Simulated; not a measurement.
Reactions of `[CH3][Zr]([NH2])([F])[F]`.

Isolated molecules relaxed with PBE0-D4/def2-TZVP; ΔE leaves out vibrations. CCSD(T)/CBS is the MP2 limit (def2-TZVPP, def2-QZVPP) plus CCSD(T) − MP2 in def2-TZVPP, frozen cores. This one scheme is used for every species. DFT in def2-TZVPP. def2 core potentials past Kr. For Zr outer-core shells are correlated without core-valence functions, which leaves a few kJ/mol of doubt a bond. One conformer a species, not always the lowest.

| reaction | B2PLYP (eV) | LDA (SPW92) (eV) |
| --- | --- | --- |
| `[CH3][Zr]([NH2])([F])[F]` + H₂O → `[NH2][Zr]([OH])([F])[F]` + CH₄ | -1.93 | -1.83 |
| `[CH3][Zr]([NH2])([F])[F]` + H₂O → `[CH3][Zr]([OH])([F])[F]` + NH₃ | -0.76 | -0.71 |
| `[CH3][Zr]([NH2])([F])[F]` + H–F → `[NH2][Zr]([F])([F])[F]` + CH₄ | -2.42 | -2.30 |
| `[CH3][Zr]([NH2])([F])[F]` + CH₄ → `[CH3][Zr]([CH3])([F])[F]` + NH₃ | 1.28 | 1.24 |
| `[CH3][Zr]([NH2])([F])[F]` + H–F → `[CH3][Zr]([F])([F])[F]` + NH₃ | -1.24 | -1.17 |
| `[CH3][Zr]([NH2])([F])[F]` + NH₃ → `[NH2][Zr]([NH2])([F])[F]` + CH₄ | -1.16 | -1.11 |
| `[CH3][Zr]([NH2])([F])[F]` + H₂O → `[CH3][Zr]([NH2])([OH])[F]` + H–F | 0.53 | 0.50 |

Question: Give the CCSD(T)/CBS values in the same order. (Estimate.)

Answer: Computed: -1.81, -0.71, -2.26, 1.22, -1.14, -1.10, 0.48 eV.

Largest T1 diagnostic: 0.017, for `[NH2][Zr]([F])([F])[F]`.

Wall times of runs on species here (2 to 11 atoms): PBE0-D4/def2-TZVPP single point (12 runs), 0.15 to 5.5 s each on 2 to 4 threads; CCSD(T)/def2-TZVPP single point (12 runs), 0.25 s to 7.1 min each on 2 to 4 threads, plus one NVIDIA H100 GPU for one of the runs. They ran on various AMD EPYC and Arm Neoverse processors (where recorded). Some hosts and some GPUs were shared, and the program was a development build.
